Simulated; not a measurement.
Cf+, 97 electrons, occupied as [Rn] 5f10 7s1. All-electron calculation, scalar-relativistic Kohn-Sham, RPBE, spin-unpolarised, spherical densities, point nucleus. Program: a radial shooting solver on a logarithmic mesh with Libxc functionals.

Unscreened Slater integrals over Kohn-Sham orbitals (eV).

F0(7s,7s): 6.7895
F0(7s,5f): 8.6110
G3(7s,5f): 0.50151
F0(7s,6p): 8.3559
G1(7s,6p): 0.86192
F0(7s,6s): 8.5548
G0(7s,6s): 0.31350
F0(5f,5f): 21.020
F2(5f,5f): 10.236
F4(5f,5f): 6.6262
F6(5f,5f): 4.8460
F0(5f,6p): 16.708
F2(5f,6p): 7.3018
G2(5f,6p): 4.8867
G4(5f,6p): 3.5640
F0(5f,6s): 19.562
G3(5f,6s): 6.1201
F0(6p,6p): 14.833
F2(6p,6p): 8.0779
F0(6p,6s): 16.385
G1(6p,6s): 9.9405
F0(6s,6s): 18.797

Derived for the open shells (J is the average intra-shell exchange parameter used in DFT+U). 5f: F4/F2 = 0.647, F6/F2 = 0.473, J = (286 F2 + 195 F4 + 250 F6)/6435 = 0.8440 eV.

Timing: the run behind this took 0.32 s (wall time) on one thread of Intel Xeon Platinum 8259CL. The host was shared with other jobs.
